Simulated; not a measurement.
The numbers below are computed, except where a source is named.
Lr11+, 92 electrons, occupied as [Rn] 5f6.

Level of theory: non-relativistic Kohn-Sham, PBE, spin-polarised, spherical densities, point nucleus; open shells are filled with parallel spins first (spin-orbit coupling, left out, can overturn this in heavy ions); relativity is left out, which matters for an element this heavy (a radial shooting solver on a logarithmic mesh with Libxc functionals).

Energy parts (eV):
| part | energy |
|---|---|
| total | -912221.31 |
| kinetic | 912069.65 |
| electron-nucleus | -2144951.66 |
| Hartree | 334686.55 |
| exchange-correlation | -14025.85 |

Orbitals (lengths in bohr, moments of r in powers of bohr; <r^-3> diverges for s and p1/2; r(max) is where P^2 peaks):
orbital  occ.  eigenvalue (eV)  <r^-3>    r(max)   <1/r>
1s down     1        -127230.6       -  0.009745   102.4
1s up       1        -127230.6       -  0.009745   102.4
2s up       1        -22757.78       -   0.05256   24.41
2s down     1        -22757.61       -   0.05256   24.41
2p up       3        -22108.51   40030   0.04062   24.46
2p down     3        -22108.41   40030   0.04062   24.46
3s up       1        -6113.634       -    0.1411   9.711
3s down     1        -6111.735       -    0.1410   9.712
3p up       3        -5788.184    9289    0.1318   9.683
3p down     3        -5786.430    9291    0.1318   9.684
3d up       5        -5179.915    1712    0.1023   9.647
3d down     5        -5178.607    1712    0.1022   9.648
4s up       1        -1791.396       -    0.3030   4.504
4s down     1        -1790.670       -    0.3030   4.505
4p up       3        -1635.077    2541    0.2987   4.435
4p down     3        -1634.307    2542    0.2987   4.435
4d up       5        -1342.103   437.3    0.2848   4.302
4d down     5        -1341.194   437.3    0.2848   4.303
4f up       7        -932.0928   120.0    0.2361   4.107
4f down     7        -930.6616   120.0    0.2362   4.107
5s up       1        -560.5068       -    0.6015   2.197
5s down     1        -555.0509       -    0.6006   2.201
5p up       3        -494.4675   693.4    0.6132   2.117
5p down     3        -488.9397   696.5    0.6122   2.121
5d up       5        -375.5052   106.3    0.6391   1.949
5d down     5        -369.9029   106.7    0.6379   1.951
5f up       6        -226.3450   21.96    0.6960   1.639
5f down     0        -220.9604   21.85    0.6951   1.633
6s up       1        -214.4494       -     1.174   1.086
6s down     1        -212.0360       -     1.181   1.073
6p up       3        -190.0024   179.3     1.233   1.023
6p down     3        -187.9729   173.7     1.242   1.011
6d up       0        -148.4574   24.85     1.379  0.8963
6d down     0        -147.0972   24.11     1.390  0.8860
7s up       0        -111.5418       -     2.149  0.6146
7s down     0        -110.8265       -     2.163  0.6110

The highest occupied level is 6p down at -187.97 eV. The configuration is held as typed, so some empty levels lie below it. Virial ratio -V/T = 2.00017.

The calculation behind this needed 0.32 s on one thread (processor not recorded).
